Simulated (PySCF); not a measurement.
# The 42-electron isoelectronic series, spin-free X2C

Calculated with PySCF 2.14 from differences of total energies of unrestricted determinants, without spin-orbit coupling. Each ion has its own even-tempered basis scaled to its charge (18s14p8d4f3g for the first); frozen: [Ar] 3d10. Ionisation energies in eV.

```
  ion  configuration     UHF  MP2 (outer shells)     LDA     PBE    PBE0  r2SCAN  NIST (with spin-orbit, Breit and QED)
 U⁵⁰⁺  [Kr] 4d6 (5D)  2880.1              2880.4  2883.8  2883.9  2883.5  2882.8                           2867 ± 4 (t)
Np⁵¹⁺  [Kr] 4d6 (5D)  2983.2              2983.6  2986.9  2987.1  2986.7  2985.9                           2969 ± 4 (t)
Pu⁵²⁺  [Kr] 4d6 (5D)  3088.0              3088.3  3091.7  3091.9  3091.5  3090.7                           3072 ± 4 (t)
Am⁵³⁺  [Kr] 4d6 (5D)  3194.7              3195.0  3198.4  3198.6  3198.2  3197.4                           3178 ± 5 (t)
Cm⁵⁴⁺  [Kr] 4d6 (5D)  3303.1              3303.4  3306.9  3307.0  3306.6  3305.8                           3284 ± 5 (t)
Bk⁵⁵⁺  [Kr] 4d6 (5D)  3413.0              3413.3  3416.8  3417.0  3416.6  3415.7                           3393 ± 5 (t)
Cf⁵⁶⁺  [Kr] 4d6 (5D)  3525.7              3526.1  3529.5  3529.7  3529.3  3528.5                           3503 ± 5 (t)
Es⁵⁷⁺  [Kr] 4d6 (5D)  3639.2              3639.5  3643.0  3643.2  3642.8  3641.9                           3616 ± 6 (t)
Md⁵⁹⁺  [Kr] 4d6 (5D)  3872.7              3873.0  3876.5  3876.8  3876.3  3875.4                           3845 ± 7 (t)
```

(1) Interpolate the row of Fm⁵⁸⁺.

Each ion has its own basis, so a series isn't perfectly smooth.

NIST values marked (s) are semi-empirical, (t) theoretical. Open shells are high-spin determinants of the terms that Hund's rules give; for the heavier ions, far from LS coupling, these are not the ground levels.

Spin-orbit coupling of the open shells is absent from the calculated values and included in NIST's; it grows fast with Z.

Answers

(1) configuration [Kr] 4d6 (5D); UHF 3755.6; MP2 (outer shells) 3755.9; LDA 3759.4; PBE 3759.6; PBE0 3759.2; r2SCAN 3758.3; NIST (with spin-orbit, Breit and QED) 3730 ± 6 (t).
